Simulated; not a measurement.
Program: an electronic-structure code.

Input file:

```yaml
crystal:
  periodic: [false, false, false]
  atoms:
    - { symbol: B, position_ang: [0.0, 0.0, 0.0] }
    - { symbol: Cl, position_ang: [0.0, 0.0, 2.21] }
    - { symbol: H, position_ang: [1.0305, 0.0, -0.595] }
    - { symbol: Cl, position_ang: [-1.6108, 0.0, -0.93] }
    - { symbol: S, position_ang: [-0.2805, -2.0593, 0.6906] }
    - { symbol: H, position_ang: [-0.8397, -2.8254, -0.3392] }
    - { symbol: H, position_ang: [-0.1737, -1.2753, 1.8263] }
basis:
  gaussian: { orbitals: def2-SVP }
hamiltonian:
  xc: blyp
  dispersion: d4
neb:
  order_check: false
  images: 5
  f_tol: 0.05
  max_iterations: 8
  final_atoms:
    - { symbol: B, position_ang: [0.0, 0.0, 0.0] }
    - { symbol: Cl, position_ang: [0.0, 0.0, 2.21] }
    - { symbol: H, position_ang: [1.0305, 0.0, -0.595] }
    - { symbol: Cl, position_ang: [-1.6108, 0.0, -0.93] }
    - { symbol: S, position_ang: [-0.2805, -2.0593, 0.6906] }
    - { symbol: H, position_ang: [-0.8397, -2.8254, -0.3392] }
    - { symbol: H, position_ang: [-0.1737, -1.2753, 1.8263] }
  initial_path: idpp
  optimiser: bfgs
```

Run as:

```bash
$ dft run input.yaml --threads 1 --pin off --max-ram 2048MiB --backend cpu --events-out ev --progress --plain --runs-dir out
```

Q: Does this input run?

A: The input was rejected before any iteration.

```
Error: YAML parse error: error: line 30 column 14: unknown variant `bfgs`, expected one of quadratic_models, fire, lbfgs
  --> <input>:30:14
   |
28 |     - { symbol: H, position_ang: [-0.1737, -1.2753, 1.8263] }
29 |   initial_path: idpp
30 |   optimiser: bfgs
   |              ^ unknown variant `bfgs`, expected one of quadratic_models, fire, lbfgs
```

The BLYP-D4/def2-SVP path search behind this (7 atoms in its input) lasted 0.02 s of wall time on one thread of Arm Neoverse V1. The host was shared with other jobs. The program was a development build.
